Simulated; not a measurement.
C₆H₁₂Ga₂N₂S₂⁻, that is (Me2Ga-mu-NCS)2 with one electron more. Charge -1, multiplicity 2. Geometry r2SCAN-D4/def2-SVP, that of the neutral singlet; atoms count from 1.

```xyz
24

Ga    0.4113   -1.2552    0.7939
C    -1.0558   -1.9932    1.8568
C     2.2800   -1.7640    0.5188
N     0.3793    0.7902    1.0537
C     0.7190    1.4928    1.9876
S     1.1582    2.4014    3.1950
Ga   -0.4120    1.2553   -0.7934
C     1.0424    2.0000   -1.8689
C    -2.2803    1.7564   -0.5012
N    -0.3695   -0.7894   -1.0575
C    -0.6988   -1.4914   -1.9955
S    -1.1247   -2.3992   -3.2083
H    -1.2999   -3.0157    1.5247
H    -0.7840   -2.0381    2.9241
H    -1.9584   -1.3712    1.7542
H     2.3526   -2.7876    0.1180
H     2.7666   -1.0783   -0.1911
H     2.8362   -1.7310    1.4693
H     1.9606    1.4075   -1.7401
H     0.7765    1.9995   -2.9379
H     1.2556    3.0393   -1.5724
H    -2.7686    1.0456    0.1822
H    -2.3488    2.7638   -0.0604
H    -2.8373    1.7627   -1.4516
```

The highest occupied level of the charge -1 doublet lies above zero (up to 1.48 eV). Energy differences put its binding near zero (0.01 eV; vertical, to the charge 0 singlet, at PBE0-D4/def2-SVP), which leaves it undecided.

**Question.** Estimate the Mulliken populations from the PBE0/def2-SVP orbitals of the program.

**Answer.** 
```csv
atom,charge (e),spin (α − β)
Ga1,0.63,0.11
C2,-0.32,0.01
C3,-0.32,0.01
N4,-0.43,-0.05
C5,0.01,0.31
S6,-0.33,0.10
Ga7,0.63,0.11
C8,-0.32,0.01
C9,-0.32,0.01
N10,-0.43,-0.05
C11,0.01,0.31
S12,-0.33,0.10
H13,0.04,0.00
H14,0.04,0.00
H15,0.05,0.00
H16,0.04,0.00
H17,0.05,0.00
H18,0.04,0.00
H19,0.05,0.00
H20,0.04,0.00
H21,0.04,0.00
H22,0.05,0.00
H23,0.04,0.00
H24,0.04,0.00
```
Mulliken values and Mayer orders depend strongly on the basis.

**Question.** Where does the spin sit?

**Answer.** Summed by element: Ga 0.21, C 0.68, N -0.10, S 0.20, H 0.00, of 1 unpaired in all. Largest on single atoms: C11 0.31, C5 0.31, Ga1 0.11.

**Question.** And the Mayer bond orders between bonded heavy atoms (over 0.3)?

**Answer.** Ga1–C2 0.96 (1.96 Å); Ga1–C3 0.96 (1.96 Å); Ga1–N4 0.47 (2.06 Å); Ga1–N10 0.47 (2.06 Å); N4–C5 1.94 (1.22 Å); N4–Ga7 0.47 (2.06 Å); C5–S6 1.56 (1.57 Å); Ga7–C8 0.96 (1.96 Å); Ga7–C9 0.96 (1.96 Å); Ga7–N10 0.47 (2.06 Å); N10–C11 1.94 (1.22 Å); C11–S12 1.56 (1.57 Å).
